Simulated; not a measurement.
Task: Charge is removed step by step from the 4p up level of the strontium ion Sr7+, starting from [Ar] 3d10 4s2 4p(up 1, down 0). Calculated with a radial shooting solver on a logarithmic mesh with Libxc functionals: scalar-relativistic Kohn-Sham, BLYP, spin-polarised, spherical densities, finite nucleus; Fermi nuclear charge, rms radius 4.224 fm. At the starting occupation the eigenvalue is -112.71 eV. Estimate the energy to remove one whole electron from this level, the eigenvalue at the end, and how far E(n) bends from a straight line.

Result: Delta-SCF 120.73 eV; final eigenvalue -128.78 eV; the deviation from the straight line is -2.009 eV at 0.5 electron removed, the largest on the grid computed. Slater's transition state (half an electron removed) gives 120.76 eV. Integrating minus the eigenvalue over the occupation (Janak's theorem) gives 120.76 eV. In this scalar-relativistic scheme the density is built from large components alone, so the theorem holds only approximately. The mean slope of the eigenvalue, de/dn, is 16.1 eV per electron. Ionisation energy of Sr7+ in the NIST Atomic Spectra Database: 121.2 eV (semi-empirical).

Cost: 9 timed runs behind this took 0.16 to 0.24 s of wall time each (median 0.2 s), on one thread (processor not recorded).
